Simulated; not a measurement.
Species: U86+. Configuration: [He] 2s2 2p2 (the NIST ground configuration). Method: Dirac Kohn-Sham, BLYP, spin-unpolarised, spherical densities, finite nucleus; open shells fill j = l - 1/2 first; Fermi nuclear charge, rms radius 5.8571 fm; computed with a radial shooting solver on a logarithmic mesh with Libxc functionals.

Unscreened Slater integrals over Kohn-Sham orbitals (hartree). Large and small components are both included. Empty in this configuration: 2p3/2.

| integral | value |
|---|---|
| F0(2p1/2,2p1/2) | 20.745 |
| F0(2p1/2,2s1/2) | 18.100 |
| G1(2p1/2,2s1/2) | 8.8352 |
| F0(2p1/2,1s1/2) | 29.143 |
| G1(2p1/2,1s1/2) | 4.6708 |
| F0(2p1/2,2p3/2) | 18.466 |
| G2(2p1/2,2p3/2) | 7.6022 |
| F0(2s1/2,2s1/2) | 16.555 |
| F0(2s1/2,1s1/2) | 24.365 |
| G0(2s1/2,1s1/2) | 3.2919 |
| F0(2s1/2,2p3/2) | 16.574 |
| G1(2s1/2,2p3/2) | 9.3464 |
| F0(1s1/2,1s1/2) | 70.475 |
| F0(1s1/2,2p3/2) | 23.015 |
| G1(1s1/2,2p3/2) | 3.7864 |
| F0(2p3/2,2p3/2) | 16.910 |
| F2(2p3/2,2p3/2) | 8.0598 |

Run time: the calculation behind this took 0.03 s on one thread (processor not recorded).
